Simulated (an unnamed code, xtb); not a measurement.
# Two isomers of C3H5Br2FSi

We compare X, `C=CC[Si](F)(Br)Br`, a singlet, with Y, `F[Si](Br)(Br)C1CC1`, a singlet. Both are isolated molecules in the gas phase, relaxed with PBE-D3(BJ)/def2-SVP; each stands in its lowest conformer found.

Quicker runs give these differences E(Y) − E(X): GFN2-xTB −6.2 kcal/mol; HF/STO-3G −6.5 kcal/mol (at GFN2-xTB geometries); r2SCAN-D4/def2-SVP +0.8 kcal/mol (at GFN2-xTB geometries).

**Question.** Which of the two would you expect CCSD(T)/def2-SVP + ΔMP2/def2-TZVPP electronic energies to favour?

**Answer.** Structure X; the calculation gives E(Y) − E(X) = +5.0 kcal/mol.

How the difference moves with the method:

| level | geometry | E(Y) − E(X) (kcal/mol) | departure from the last row (kcal/mol) | job, with rough time for the two |
| --- | --- | --- | --- | --- |
| GFN2-xTB | GFN2-xTB | −6.2 | −11.2 | optimisation |
| HF/STO-3G | GFN2-xTB | −6.5 | −11.4 | single point, 0.82 s |
| r2SCAN-D4/def2-SVP | GFN2-xTB | +0.8 | −4.1 | single point, 5.3 s |
| PBE-D3(BJ)/def2-SVP | PBE-D3(BJ)/def2-SVP | +1.6 | −3.4 | optimisation, 44 s |
| HF/def2-SVP | PBE-D3(BJ)/def2-SVP | +4.7 | −0.3 | part of the CCSD(T) run |
| MP2/def2-SVP | PBE-D3(BJ)/def2-SVP | +0.8 | −4.2 | part of the CCSD(T) run |
| CCSD(T)/def2-SVP | PBE-D3(BJ)/def2-SVP | +3.6 | −1.3 | single point |
| CCSD(T)/def2-SVP + ΔMP2/def2-TZVPP | PBE-D3(BJ)/def2-SVP | +5.0 |  | single point, 3.2 min |

As drawn, Y has 2 C–C in place of 1 C=C. Structure X has no ring, Y a 3-membered ring.

GFN2-xTB, HF/STO-3G put the two in the other order. The largest departure from CCSD(T)/def2-SVP + ΔMP2/def2-TZVPP is that of HF/STO-3G, 11.4 kcal/mol. The last row adds to CCSD(T) the change of the MP2 difference between the two basis sets, here +1.3 kcal/mol.

With thermal terms from frequencies at re-optimised GFN2-xTB minima (ideal gas, soft modes damped towards free rotors, one conformer each, 298.15 K, 1 atm): the zero-point term adds +1.3 kcal/mol; ΔH is +5.9 and ΔG +6.8 kcal/mol.

The correlated steps freeze 27 core orbitals; the filled d shell of Br is correlated, in a basis made for valence electrons. Run with the unnamed code, xtb 6.7.1; the last row on 4 threads of Arm Neoverse V1 on a shared host.

Wall time of the runs with 12 atoms in the input: unnamed code (10 runs), 0.4 to 80 s each. They ran on 4 threads of Arm Neoverse V1. The machines were shared with other jobs. The unnamed code was a development build.
